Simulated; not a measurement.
The terbium ion Tb3+, configuration [Xe] 4f7.75 5d0.25 (fractional occupations, a model configuration). All-electron calculation, Dirac Kohn-Sham, PBE, spin-unpolarised, spherical densities, finite nucleus; open shells fill j = l - 1/2 first; Fermi nuclear charge, rms radius 5.06 fm. Program: a radial shooting solver on a logarithmic mesh with Libxc functionals.

Radial electron density D(r) = 4 pi r^2 rho(r):

| r (bohr) | D(r) (e/bohr) |
|---|---|
| 0.003443 | 28.64 |
| 0.004008 | 34.78 |
| 0.004629 | 41.35 |
| 0.005388 | 48.96 |
| 0.006273 | 57.07 |
| 0.007245 | 64.89 |
| 0.008434 | 72.81 |
| 0.009818 | 79.81 |
| 0.01143 | 85.22 |
| 0.0132 | 88.33 |
| 0.01537 | 89.16 |
| 0.01789 | 87.56 |
| 0.02066 | 84.46 |
| 0.02405 | 80.83 |
| 0.028 | 78.69 |
| 0.03234 | 79.75 |
| 0.03765 | 85.16 |
| 0.04383 | 94.47 |
| 0.05102 | 105.2 |
| 0.05892 | 113.0 |
| 0.0686 | 115.0 |
| 0.07986 | 109.4 |
| 0.09223 | 99.41 |
| 0.1074 | 89.79 |
| 0.125 | 87.14 |
| 0.1444 | 92.32 |
| 0.168 | 100.3 |
| 0.1956 | 101.4 |
| 0.2278 | 89.68 |
| 0.263 | 70.06 |
| 0.3062 | 51.23 |
| 0.3565 | 43.67 |
| 0.4117 | 46.60 |
| 0.4793 | 51.67 |
| 0.5579 | 50.22 |
| 0.6444 | 41.66 |
| 0.7501 | 29.90 |
| 0.8733 | 20.55 |
| 1.017 | 15.22 |
| 1.174 | 12.45 |
| 1.367 | 9.985 |
| 1.591 | 7.196 |
| 1.838 | 4.554 |
| 2.139 | 2.354 |
| 2.491 | 1.007 |
| 2.876 | 0.3791 |
| 3.348 | 0.1132 |
| 3.898 | 0.02869 |
| 4.538 | 0.006343 |
| 5.241 | 0.001328 |
| 6.101 | 0.0002066 |

D(r) has 4 maxima, at r = 0.0150, 0.0664, 0.185, 0.503 bohr, and minima at 0.0289, 0.121, 0.362 bohr, inside which lie 2.02, 11.16, 29.41 electrons.

Time and hardware: the calculation behind this took 0.17 s on one thread (processor not recorded).
